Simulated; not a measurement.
Starting geometry of a relaxation: C2H9ClSi2 (intended: SMILES C[C@@H]([SiH3])[SiH2]Cl), torsions set: Si3-C2-Si4-Cl5 = 180 deg, H6-C1-C2-Si3 = -60 deg, Si4-C2-Si3-H10 = 0 deg.

```xyz
14

C     -0.8173     1.2270    -0.4960
C     -0.4382    -0.2058    -0.1284
Si     0.9451    -0.8243    -1.2309
Si     0.1150    -0.3128     1.6601
Cl    -1.4108     0.3722     2.9206
H      0.0593     1.8980    -0.3738
H     -1.1711     1.2855    -1.5482
H     -1.6237     1.5922     0.1752
H     -1.3198    -0.8664    -0.2659
H      2.0913    -1.2271    -0.4024
H      0.4727    -1.9815    -2.0051
H      1.3565     0.2459    -2.1519
H      1.3192     0.5090     1.8529
H      0.4218    -1.7118     1.9938
```
Charge 0, spin multiplicity 1.

Level of theory: PBE0-D3(BJ)/def2-TZVP, restricted as run.

After 31 energy evaluations the energy has fallen by 2.83 kcal/mol and the intended bonds are there. The end point (C1): minimum. The set torsions now read -178, -63, 56°.

Final geometry:
Bonds (Å): C1–C2 1.535, C1–H6 1.094, C1–H7 1.093, C1–H8 1.093, C2–Si3 1.881, C2–Si4 1.861, C2–H9 1.098, Si3–H10 1.487, Si3–H11 1.488, Si3–H12 1.488, Si4–Cl5 2.064, Si4–H13 1.484, Si4–H14 1.483; angles (°): C2–C1–H6 111.2, C2–C1–H7 111.4, C2–C1–H8 111.4, H6–C1–H7 107.4, H6–C1–H8 107.4, H7–C1–H8 107.7, C1–C2–Si3 111.1, C1–C2–Si4 112.4, C1–C2–H9 110.1, Si3–C2–Si4 110.9, Si3–C2–H9 106.0, Si4–C2–H9 106.0, C2–Si3–H10 111.1, C2–Si3–H11 109.5, C2–Si3–H12 109.9, H10–Si3–H11 109.1, H10–Si3–H12 108.8, H11–Si3–H12 108.5, C2–Si4–Cl5 110.0, C2–Si4–H13 110.8, C2–Si4–H14 111.5, Cl5–Si4–H13 107.0, Cl5–Si4–H14 107.3, H13–Si4–H14 110.1.

Bonds are judged by distance (1.2 times the sum of covalent radii, 1.32 for bridging hydrogen, 1.5 where pieces are held stiffly; atoms across a flat four-ring of two O, N, S or halogen bridges, and doubly bridged s-block atoms, are not joined).
